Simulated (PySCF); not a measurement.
Electric field gradients and quadrupole coupling constants

Species: C₈H₁₄OS.
Numbering: `[CH3:1][CH:2]([CH3:3])[C@@H:4]1[CH2:5][CH2:6][CH:7]=[CH:8][S@@:9]1=[O:10]` (hydrogens: H11, H12, H13 on C1; H14 on C2; H15, H16, H17 on C3; H18 on C4; H19, H20 on C5; H21, H22 on C6; H23 on C7; H24 on C8)

Cartesian coordinates in Å at the GFN2-xTB level; atoms count from 1:
```
atom  x, y, z in Å
C1    -2.1036    0.8716   -0.7208
C2    -1.5262    0.2081    0.5276
C3    -2.2761   -1.0886    0.8300
C4    -0.0272   -0.0766    0.4004
C5     0.8278    1.1138    0.0112
C6     2.2885    0.8751    0.3799
C7     2.8089   -0.4463   -0.0851
C8     2.0874   -1.4368   -0.5755
S9     0.2934   -1.3978   -0.8754
O10    0.1469   -0.7713   -2.1963
H11   -3.1823    0.9716   -0.6222
H12   -1.8901    0.2743   -1.6023
H13   -1.6833    1.8632   -0.8676
H14   -1.6581    0.8918    1.3782
H15   -1.8475   -1.5946    1.6929
H16   -3.3221   -0.8790    1.0410
H17   -2.2263   -1.7587   -0.0256
H18    0.3281   -0.5266    1.3317
H19    0.4703    2.0224    0.5020
H20    0.7404    1.2537   -1.0700
H21    2.4098    0.9201    1.4689
H22    2.9135    1.6674   -0.0408
H23    3.8813   -0.5731    0.0223
H24    2.5349   -2.3641   -0.8971
```

Field gradients from the PBE0/pcSseg-1 density (PySCF, non-relativistic), principal values in atomic units, ordered |Vxx| ≤ |Vyy| ≤ |Vzz|:

| atom | Vxx | Vyy | Vzz |
| --- | --- | --- | --- |
| S9 | 0.8326 | 1.2150 | -2.0476 |
| O10 | -0.5270 | -1.1939 | 1.7209 |

Q: Find the asymmetry η = (Vxx − Vyy)/Vzz and the couplings χ = eQV/h (234.96 MHz × Q in barn × V in au), with Q(33S) = −0.0678 b, Q(17O) = −0.0256 b.

A: 
| atom | environment | nucleus | η | χzz (MHz) | χxx (MHz) | χyy (MHz) |
| --- | --- | --- | --- | --- | --- | --- |
| S9 | sulfinyl sulfur | 33S | 0.19 | 32.62 | -13.26 | -19.36 |
| O10 | sulfinyl oxygen | 17O | 0.39 | -10.35 | 3.17 | 7.18 |

Q: What is Vzz at S9 in SI units (1 au = 9.71736 × 10²¹ V/m²)?

A: -2.0476 au = -19.897 × 10²¹ V/m².

Were the hydrogens deuterons (Q(2H) = 0.00286 b), χzz would run from 193 kHz (H20) to 222 kHz (H24).

Geometry: GFN2-xTB, one conformer, isolated molecule. GFN2-xTB bond lengths can be off by several hundredths of an ångström, more for odd bonds, and the gradients follow them. With so small a basis the couplings can be 20 % off.

Run time: the PBE0/pcSseg-1 NMR shielding run behind this (24 atoms in its input) took 65 s (wall time) on one thread (processor not recorded).
